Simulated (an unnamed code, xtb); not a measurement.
Molecule: BiI, charge 0, multiplicity 3. SMILES: [I][Bi]
Structure (B3LYP-D3(BJ)/def2-TZVP (unnamed code) minimum search):
```xyz
2

Bi     0.0000     0.0000    -1.0918
I      0.0000     0.0000     1.7097
```
Charge 0, spin multiplicity 3.

Harmonic wavenumbers from GFN2-xTB (xtb, at its own minimum), cm⁻¹: 196.

Question: Give the harmonic wavenumbers at B3LYP-D3(BJ)/def2-TZVP (unnamed code, finite differences of forces, unscaled).

Answer: 171 cm⁻¹. Zero-point energy 0.2 kcal/mol.

Question: From these and the geometry, give the ideal-gas thermochemistry at 298.15 K and 1 atm (rigid rotor, harmonic oscillator).

Answer: Point group C∞v, rotational symmetry number 1. Rotational constants 0.8155, 0.8155 GHz. S(trans) 43.33, S(rot) 19.75, S(vib) 2.43, S(elec, spin only) 2.18, S 67.7 cal/(mol K). H(298) - H(0) 2.46 kcal/mol; G - E(el) -17.5 kcal/mol. Spin–orbit coupling is left out: S and G count the triplet as threefold degenerate. In real BiI it splits the triplet by far more than kT, leaving a single 0⁺ ground level, so the electronic entropy is close to zero.
